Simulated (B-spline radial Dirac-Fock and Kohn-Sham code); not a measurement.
**Scattering functions of Rf⁶²⁺**

System: Rf⁶²⁺, [Kr] 4d6 (predicted ground configuration).

Level of theory: Dirac-Fock densities; a radial finite-basis atomic code. f₀ is the Fourier transform of the spherical electron density, S the Waller-Hartree incoherent function, and s = sin θ/λ.

```tsv
s (Å⁻¹)	f₀	S
0	42.000	0.000
0.05	41.974	0.022
0.1	41.898	0.089
0.15	41.771	0.200
0.2	41.594	0.353
0.25	41.368	0.547
0.3	41.095	0.781
0.35	40.776	1.052
0.4	40.413	1.358
0.45	40.008	1.696
0.5	39.563	2.064
0.6	38.566	2.874
0.7	37.441	3.766
0.8	36.213	4.715
0.9	34.906	5.699
1	33.544	6.700
1.1	32.151	7.701
1.2	30.748	8.690
1.4	27.994	10.606
1.6	25.412	12.413
1.8	23.086	14.108
2	21.055	15.696
2.5	17.219	19.224
3	14.660	22.111
3.5	12.716	24.421
4	11.022	26.317
5	8.184	29.376
6	6.320	31.781
```

f₀ starts at the number of electrons, 42, and has fallen to half at s ≈ 2.01 Å⁻¹. The sum of ⟨r²⟩ over the electrons is 1.389 bohr².

Values without a named source are computed, but for edge energies of neutral atoms, which are taken from tables.
